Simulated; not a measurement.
Reaction (formal exchange of groups at the Si–Cl bond): `Cl[SiH](Cl)[GeH3]` + `C=C(C)F` → `F[SiH](Cl)[GeH3]` + `C=C(C)Cl`

Isolated molecules relaxed with PBE0-D4/def2-TZVP; ΔE leaves out vibrations. CCSD(T)/CBS adds triple-zeta CCSD(T) − MP2 to the extrapolated MP2 energy (def2 sets, frozen cores). DFT in def2-TZVPP. B3LYP here is the variant with VWN-RPA as its local correlation; programs differ in this. HSE06 is defined as in plane-wave codes. For Ge outer-core shells are correlated without core-valence functions, which leaves a few kJ/mol of doubt a bond. Scalar relativity is left out up to krypton.

`Cl[SiH](Cl)[GeH3]`:

```xyz
8

Cl    0.982    2.305   -0.777
Si    0.496    0.321   -0.968
Cl    2.218   -0.778   -1.162
Ge   -0.674   -0.392    0.972
H    -0.259    0.176   -2.233
H    -1.029   -1.880    0.841
H     0.226   -0.181    2.197
H    -1.962    0.429    1.129
```

`C=C(C)F`:

Z-matrix (Å, degrees):
```
C
C 1 1.480
H 1 1.093 2 110.3
H 1 1.093 2 110.3 3 118.5
H 1 1.089 2 110.7 3 -120.7
F 2 1.347 1 111.9 3 -59.2
C 2 1.321 1 128.8 3 120.8
H 7 1.082 2 120.9 1 180.0
H 7 1.080 2 120.0 1 -0.0
```

`F[SiH](Cl)[GeH3]`:

Z-matrix (Å, degrees):
```
Si
Cl 1 2.047
Ge 1 2.376 2 109.5
F 1 1.596 2 107.9 3 119.2
H 1 1.481 2 107.4 3 -125.5
H 3 1.536 1 110.2 2 178.2
H 3 1.536 1 108.9 2 -62.2
H 3 1.534 1 109.6 2 57.5
```

`C=C(C)Cl`:

```xyz
9

C    -0.899    0.306   -1.035
C    -0.064    0.463   -0.021
C     0.654   -0.616    0.706
Cl    0.281    2.060    0.576
H    -1.385    1.145   -1.515
H    -1.110   -0.691   -1.404
H     1.735   -0.472    0.639
H     0.390   -0.606    1.767
H     0.399   -1.590    0.286
```

(1) Is it downhill or uphill in electronic energy at CCSD(T)/CBS, and by how much? (Estimate.)

(2) What do these levels give: revPBE-D4, B97M-V, B3LYP-D4, HSE06-D4, CAM-B3LYP-D4, PBE-QIDH, BLYP, HF/def2-SVP, HF/def2-TZVPP, SCS-MP2/def2-QZVPP, HF/CBS(def2), MP2/CBS(def2)? (Best estimate.)

Largest T1 diagnostic among the species: 0.012.

Answers

(1) The calculation gave: Downhill: ΔE = -12.1 kcal/mol.

(2) The program gave: revPBE-D4 -9.5, B97M-V -9.7, B3LYP-D4 -10.3, HSE06-D4 -8.8, CAM-B3LYP-D4 -10.4, PBE-QIDH -10.5, BLYP -10.6, HF/def2-SVP -4.6, HF/def2-TZVPP -9.9, SCS-MP2/def2-QZVPP -13.3, HF/CBS(def2) -10.5, MP2/CBS(def2) -13.4 kcal/mol.

Leaving LDA and LC-ωPBE aside and taking each functional with its dispersion term where it has one, the values, not all of them listed here, spread over 2.6 kcal/mol, from B2PLYP to HSE06-D4. In def2-TZVPP, CCSD(T) changes the Hartree–Fock value by −1.8 kcal/mol (the triples alone add −0.2 kcal/mol) and MP2 changes it by −3.1 kcal/mol.

Wall-clock times of runs on species here (8 to 9 atoms): revPBE-D4/def2-TZVPP single point (4 runs), 1.1 to 2 s each; PBE-D4/def2-TZVPP single point (4 runs), 1.3 to 2.6 s each; CAM-B3LYP-D4/def2-TZVPP single point (4 runs), 1.6 to 3.9 s each; B97M-V/def2-TZVPP single point (4 runs), 4.1 to 7 s each; PBE0-D4/def2-TZVP relaxation (4 runs), 11 to 20 s each; PBE0-D4/def2-TZVP vibrational analysis (4 runs), 53 s to 1.8 min each. They ran on 4 threads of various Arm Neoverse and Intel Xeon processors. The hosts were shared with other jobs. The program was a development build.
